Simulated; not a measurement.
A set of 12 reactions (ligand exchange), with CCSD(T)/CBS values in kJ/mol:

| reaction | ΔE |
| --- | --- |
| `CC(C)CB(Cl)Cl` + HBr → `ClB(Cl)Br` + `CC(C)C` | -55.3 |
| `C[SiH](Cl)[SnH3]` + `CCO` → `CC[O][SnH3]` + `C[SiH2]Cl` | 5.8 |
| `[InH2][B]1CN1` + `N=C=O` → `O=C=[N][InH2]` + `B1CN1` | -73.9 |
| `CB[SiH]([SiH3])Cl` + `O[CH2][ZnH]` → `[SiH3]O[CH2][ZnH]` + `CB[SiH2]Cl` | -85.4 |
| `C=C[SiH](O)[SiH2]O` + `O[Si](O)(O)S` → `O[SiH2]S[Si](O)(O)O` + `C=C[SiH2]O` | -97.6 |
| `O[SiH](F)[AlH2]` + `N=CS` → `[AlH2]/[N]=C\S` + `O[SiH2]F` | -109.0 |
| `[SiH3]/C=C\[SiH2]Cl` + `N[SiH2]F` → `F[SiH2]N[SiH2]Cl` + `C=C[SiH3]` | -71.9 |
| `[CH3][Ga]([Cl])[I]` + NH₃ → `[CH3][Ga]([NH2])[Cl]` + HI | 88.4 |
| `C[Se][SiH](F)Cl` + `O[SiH3]` → `F[SiH](Cl)O[SiH3]` + `C[SeH]` | -72.2 |
| `[F][GeH2][O][GeH3]` + CH₃NH₂ → `C[NH][GeH2][F]` + `[OH][GeH3]` | 30.3 |
| `[NH2][Mg][N]([SiH3])[SiH3]` + `CNC` → `C[N](C)[Mg][NH2]` + `[SiH3]N[SiH3]` | 56.7 |
| `O=CO[SiH2][SiH3]` + `NB[SeH]` → `NB[Se][SiH3]` + `O=CO[SiH3]` | -60.8 |

Gas-phase electronic energies from the program, PBE0-D4/def2-TZVP geometries. CCSD(T)/CBS adds triple-zeta CCSD(T) − MP2 to the extrapolated MP2 energy (def2 sets, frozen cores). This one scheme is used for every species. Double bonds are as drawn, so ΔE can hold a change between cis and trans. Functionals use def2-TZVPP. B3LYP here is the variant with VWN-RPA as its local correlation; programs differ in this. def2 core potentials past Kr. For Br, Ga, Ge, I, In, Mg, Se, Sn outer-core shells are correlated without core-valence functions, which leaves a few kJ/mol of doubt a bond. Scalar relativity is left out up to krypton. One conformer a species, not always the lowest.

(1) Give the mean, mean absolute and largest difference (level minus CCSD(T)/CBS, kJ/mol) for: PBE-D4, r2SCAN-D4, PBE0-D4, B2PLYP, PBE, PBE0, B3LYP, MP2/def2-TZVPP, SCS-MP2/def2-TZVPP, HF/def2-QZVPP, MP2/def2-QZVPP, SCS-MP2/def2-QZVPP, MP2/CBS(def2), CCSD/CBS(def2). (An estimate is asked.)

The largest T1 diagnostic in the set is 0.018, for `N=C=O` (customary mark 0.02).

CCSD(T)/CBS is a level of theory with its own doubt, and the functionals carry their triple-zeta basis error, so these figures describe this set and don't rank the functionals.

## Answers

(1) Computed: 
| level | mean | mean absolute | largest |
| --- | --- | --- | --- |
| PBE-D4 | 9.3 | 11.7 | 29.6 |
| r2SCAN-D4 | 1.8 | 3.9 | 10.1 |
| PBE0-D4 | 7.4 | 8.3 | 20.0 |
| B2PLYP | -3.0 | 3.9 | -8.3 |
| PBE | 8.2 | 11.7 | 27.0 |
| PBE0 | 6.3 | 8.3 | 17.4 |
| B3LYP | -1.2 | 4.3 | 10.1 |
| MP2/def2-TZVPP | -3.7 | 4.6 | -13.0 |
| SCS-MP2/def2-TZVPP | -5.1 | 5.8 | -14.4 |
| HF/def2-QZVPP | -9.0 | 13.5 | -32.4 |
| MP2/def2-QZVPP | -3.8 | 4.9 | -13.2 |
| SCS-MP2/def2-QZVPP | -5.1 | 5.7 | -13.9 |
| MP2/CBS(def2) | -3.4 | 5.4 | -12.6 |
| CCSD/CBS(def2) | -0.8 | 1.5 | -4.5 |

Wall times of runs on species here (2 to 16 atoms): PBE-D4/def2-TZVPP single point (48 runs), 0.4 to 8.5 s each on 2 to 4 threads, plus one NVIDIA H100 GPU for 3 of the runs; r2SCAN-D4/def2-TZVPP single point (48 runs), 0.75 to 16 s each on 2 to 4 threads, plus one NVIDIA H100 GPU for 3 of the runs; PBE0-D4/def2-TZVP relaxation (48 runs), 2 s to 1.9 min each on 2 to 4 threads, plus one NVIDIA H100 GPU for 4 of the runs; PBE0-D4/def2-TZVP vibrational analysis (41 runs), 3.5 s to 5.1 min each on 2 to 4 threads, plus one NVIDIA H100 GPU for 2 of the runs. They ran on various AMD EPYC, Arm Neoverse and Intel Xeon processors (where recorded). Some hosts and some GPUs were shared, so the times are rough. The program was a development build.
